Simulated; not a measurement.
Trial structure: [WCl5]+ (intended: SMILES [Cl][W+]([Cl])([Cl])([Cl])[Cl]), every atom displaced at random, sigma 0.30 A.

```xyz
6

W      0.1041    -0.4465    -0.1493
Cl     1.7319     0.1543    -0.7318
Cl     0.8430    -1.0499     1.5146
Cl    -1.0039     0.9954    -2.0049
Cl    -1.5468    -1.7552     0.0625
Cl    -0.1283     2.1019     1.3090
```
Charge +1, spin multiplicity 1.

Level of theory: PBE0/def2-TZVP with def2 ECPs, restricted.

After 8 energy evaluations the energy has fallen by 784.8 kJ/mol and the intended bonds are there. The end point (D3h): minimum.

Final geometry:
```xyz
6

W      0.0000     0.0001     0.0001
Cl     1.9043    -0.1448    -1.0966
Cl     0.9496    -0.9907     1.7775
Cl    -0.9484     0.9886    -1.7793
Cl    -1.4721    -1.6331    -0.1234
Cl    -0.4333     1.7800     1.2218
```

Spin–orbit coupling is left out, which matters for heavy atoms. Bonds are judged by distance (1.2 times the sum of covalent radii, 1.32 for bridging hydrogen, 1.5 where pieces are held stiffly; atoms across a flat four-ring of two O, N, S or halogen bridges, and doubly bridged s-block atoms, are not joined).
